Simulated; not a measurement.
CH₄BClO. Total charge 0; spin multiplicity 1. The bonds changed during the relaxation, so this is another structure than the one it started from.

```
atom    x (Å)    y (Å)    z (Å)
  B1   0.2736   0.7540   0.7647
  C2  -0.3779  -0.1639  -0.3046
  O3   0.0781  -0.2438  -1.5366
 Cl4   0.8375  -1.1477   1.1001
  H5  -0.4147   1.1007   1.6771
  H6   1.2236   1.3916   0.4256
  H7  -1.3002  -0.7113  -0.1097
  H8  -0.3201  -0.9796  -2.0167
```

**Question.** List the harmonic frequencies (cm⁻¹, unscaled) at PBE0-D4/def2-TZVP. (Estimate.)

**Answer.** The calculation gave: 162, 367, 417, 468, 603, 759, 809, 950, 996, 1027, 1194, 1281, 1325, 1508, 2586, 2675, 3138, 3803.

**Question.** Is this a minimum?

**Answer.** Yes, all 18 modes are real.

**Question.** Give the ideal-gas thermochemistry at 298.15 K and 1 bar (rigid rotor, harmonic oscillator; point group C1, symmetry number 1).

**Answer.** Zero-point energy 144.0 kJ/mol; H(298) − E = 159.1 kJ/mol; entropy 295.3 J/(mol·K), of which translation 163.2, rotation 104.7, vibration 27.4; G(298) − E = 71.1 kJ/mol.

Wall-clock times of runs on this molecule (8 atoms): PBE0-D4/def2-TZVP relaxation, 29 s; PBE0-D4/def2-TZVP vibrational analysis, 78 s. They ran on 2 threads of Arm Neoverse V2. The hosts were shared, so the times are rough. The program was a development build.
